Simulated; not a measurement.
The mendelevium ion Md+, configuration [Rn] 5f13 7s1 (the NIST ground configuration).

All-electron calculation, scalar-relativistic Kohn-Sham, LDA (Slater exchange, Perdew-Wang correlation), spin-polarised, spherical densities, point nucleus; open shells are filled with parallel spins first (spin-orbit coupling, left out, can overturn this in heavy ions); hard spherical wall at 12 bohr. Program: a radial shooting solver on a logarithmic mesh with Libxc functionals.

Energy parts (eV):
part                       energy
total                  -969720.28
kinetic                1198779.55
electron-nucleus      -2509078.67
Hartree                 355392.71
exchange-correlation    -14813.87

Orbitals (lengths in bohr, moments of r in powers of bohr; r(90%) holds 90 % of the orbital's charge):
| orbital | occ. | eigenvalue (eV) | <1/r> | r(90%) |
|---|---|---|---|---|
| 1s up | 1 | -146592.8 | 148.0 | 0.0221 |
| 1s down | 1 | -146592.8 | 148.0 | 0.0221 |
| 2s up | 1 | -28447.65 | 34.88 | 0.0776 |
| 2s down | 1 | -28447.64 | 34.88 | 0.0776 |
| 2p up | 3 | -22696.78 | 27.26 | 0.0780 |
| 2p down | 3 | -22696.77 | 27.26 | 0.0780 |
| 3s up | 1 | -7391.619 | 12.69 | 0.188 |
| 3s down | 1 | -7391.475 | 12.69 | 0.188 |
| 3p up | 3 | -5831.156 | 10.60 | 0.202 |
| 3p down | 3 | -5831.003 | 10.60 | 0.202 |
| 3d up | 5 | -4682.737 | 9.711 | 0.190 |
| 3d down | 5 | -4682.612 | 9.711 | 0.190 |
| 4s up | 1 | -1983.746 | 5.562 | 0.392 |
| 4s down | 1 | -1983.636 | 5.562 | 0.392 |
| 4p up | 3 | -1476.935 | 4.737 | 0.433 |
| 4p down | 3 | -1476.831 | 4.737 | 0.433 |
| 4d up | 5 | -1039.666 | 4.271 | 0.458 |
| 4d down | 5 | -1039.552 | 4.271 | 0.458 |
| 4f up | 7 | -599.9346 | 3.932 | 0.459 |
| 4f down | 7 | -599.7807 | 3.932 | 0.459 |
| 5s up | 1 | -462.7333 | 2.584 | 0.782 |
| 5s down | 1 | -462.3019 | 2.585 | 0.781 |
| 5p up | 3 | -299.3444 | 2.180 | 0.897 |
| 5p down | 3 | -298.8174 | 2.181 | 0.897 |
| 5d up | 5 | -148.7542 | 1.831 | 1.06 |
| 5d down | 5 | -148.1630 | 1.831 | 1.06 |
| 5f up | 7 | -12.8095 | 1.246 | 1.76 |
| 5f down | 6 | -12.2208 | 1.245 | 1.76 |
| 6s up | 1 | -69.5891 | 1.086 | 1.75 |
| 6s down | 1 | -69.0649 | 1.085 | 1.75 |
| 6p up | 3 | -32.7203 | 0.8165 | 2.31 |
| 6p down | 3 | -32.2518 | 0.8170 | 2.31 |
| 6d up | 0 | -6.6811 | 0.4281 | 4.72 |
| 6d down | 0 | -6.0076 | 0.4295 | 4.80 |
| 6f up | 0 | -0.2136 | 0.1632 | 9.29 |
| 6f down | 0 | 0.0052 | 0.1563 | 9.44 |
| 7s up | 1 | -10.3148 | 0.3666 | 4.91 |
| 7s down | 0 | -9.5209 | 0.3648 | 4.99 |
| 7p up | 0 | -5.4755 | 0.2631 | 6.76 |
| 7p down | 0 | -4.8797 | 0.2519 | 7.07 |

The highest occupied level is 7s up at -10.315 eV. The pressure on the wall is 0.000119 GPa. Spin moment in Bohr magnetons: 2.

Time and hardware: the run behind this took 0.45 s on one thread (processor not recorded).
